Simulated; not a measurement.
Exchange energies: the exact (Fock) value of the Kohn-Sham orbitals and density-functional approximations, as 100 (|E| - |E exact|)/|E exact|, negative where the magnitude is too small. Species: Hs2+ [Rn] 5f14 6d5 7s1; Rn3+ [Hg] 6p3; Tl2+ [Xe] 4f14 5d10 6s1; Fr [Rn] 7s1. All-electron calculation, non-relativistic Kohn-Sham, PBE, spin-polarised, spherical densities, point nucleus. Program: a radial shooting solver on a logarithmic mesh with Libxc functionals. Every spin shell is full or empty, so the densities are truly spherical. Functionals are evaluated on that one density, not self-consistently.

functional           Hs2+      Rn3+      Tl2+        Fr
exact (hartree)  -561.004  -386.539  -351.707  -394.333
LDA                 -3.33     -3.72     -3.78     -3.70
B88                 +0.03     +0.03     +0.06     +0.02
PBEsol              -1.60     -1.78     -1.79     -1.78
PW91                +0.02     +0.01     +0.04     0.00
OPTX                +2.23     +1.94     +1.91     +1.94
AM05                -3.18     -3.54     -3.59     -3.53
SOGGA               -1.61     -1.79     -1.80     -1.79
B86b                -0.04     -0.04     0.00     -0.05
G96                 +0.46     +0.43     +0.46     +0.43
EV93                -0.59     -0.56     -0.51     -0.58
TPSS                -0.51     -0.48     -0.43     -0.49
revTPSS             -0.89     -0.93     -0.90     -0.94
SCAN                -0.04     +0.02     +0.05     +0.01
r2SCAN              -0.26     -0.22     -0.18     -0.23
MVS                 +0.02     +0.04     +0.08     +0.03

Run times: 4 timed runs behind this needed 0.24 to 0.3 s of wall time each, on one thread (processor not recorded).
